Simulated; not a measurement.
Reaction (redistribution): `[F][In]([F])[F]` + `C[N](C)[Sn][Cl]` → `[F][In]([F])[Cl]` + `C[N](C)[Sn][F]`

Program: an electronic-structure code. Geometries: PBE0-D4/def2-TZVP. ΔE: electronic, gas phase. CCSD(T)/CBS is the MP2 limit (def2-TZVPP, def2-QZVPP) plus CCSD(T) − MP2 in def2-TZVPP, frozen cores. DFT in def2-TZVPP. Elements past krypton have def2 core potentials. For In, Sn outer-core shells are correlated without core-valence functions, which leaves a few kJ/mol of doubt a bond. Each species was taken in one conformer, which may not be the lowest.

```csv
level,ΔE (kJ/mol)
revPBE-D4,-30.7
r2SCANh-D4,-38.0
PBE,-35.8
SCS-MP2/def2-TZVPP,-34.9
```

Q: What does CCSD(T)/CBS give? (Best estimate.)

A: The calculation gave: -35.7 kJ/mol. The listed levels differ from it by 5.0, -2.3, -0.1, 0.8 kJ/mol.

Largest T1 diagnostic among the species: 0.018.

The D4 term adds +3.3 kJ/mol with B3LYP and +1.8 kJ/mol with PBE0; it sums over pairs of atoms, weighted by their polarisabilities, and B3LYP, whose exchange is more repulsive, gets the larger term. Leaving LDA and LC-ωPBE aside and taking each functional with its dispersion term where it has one, the values, not all of them listed here, spread over 9.6 kJ/mol, from CAM-B3LYP-D4 to revPBE-D4. LDA lies −3.1 kJ/mol from PBE without D4.

B3LYP here is the variant with VWN-RPA as its local correlation; programs differ in this.

CCSD(T)/CBS has its own doubt, a few kJ/mol and more with outer-core shells, so smaller differences from it don't rank the levels.

Wall-clock times of runs on species here (4 to 11 atoms): revPBE-D4/def2-TZVPP single point (4 runs), 0.75 to 2.5 s each on 2 to 4 threads; LC-wPBE/def2-TZVPP single point (2 runs), 2.8 to 3 s each on 4 threads; MP2/def2-QZVPP single point (4 runs), 6.5 to 33 s each on 2 to 4 threads; CCSD(T)/def2-TZVPP single point (4 runs), 11 s to 6.3 min each on 2 to 4 threads. They ran on Arm Neoverse V1 or Arm Neoverse V2 (where recorded). Some hosts were shared, and the program was a development build.
